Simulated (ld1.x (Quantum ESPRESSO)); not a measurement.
## Wu–Cohen RRKJ dataset for At, scalar-relativistic all-electron reference.

astatine (At), norm-conserving RRKJ (Kleinman–Bylander form), made with ld1.x (Quantum ESPRESSO) 7.5 (Wu–Cohen, scalar-relativistic). Core [Kr] 4d10 4f14, reference 5s2 5p6 5d10 6s2 6p3 (charge +2). Waves: 5s (bound): rc 0.90 bohr; 5p (bound): rc 1.45 bohr; 5d (bound): rc 1.45 bohr. Local part: the d channel. Core correction: Bessel-smoothed model core, default radius (core density twice the valence density).

Occupied shells without a wave of their own: 6p, 6s. They enter only through the test configuration that unscreens the potential, and ld1.x also counts them in the model core charge.

All-electron outer shells of the reference configuration (Wu–Cohen, scalar-relativistic, ld1.x):

```csv
shell,level (eV),outermost node (bohr),outermost maximum (bohr)
4f,-213.79,–,0.33
5s,-205.72,0.43,0.74
5p,-135.95,0.46,0.81
5d,-58.63,0.49,0.97
6s,-37.36,0.93,1.68
6p,-23.16,1.07,2.08
```

Does the generator finish with these settings?

No. ld1.x (Quantum ESPRESSO) 7.5 stopped with "compute_chi: n is too large": the Bessel-function wave could not be built (negative determinant in compute_phi), and the routine for χ then failed on it.

Cost: the calculation behind this lasted 0.17 s of wall time on one thread (processor not recorded).
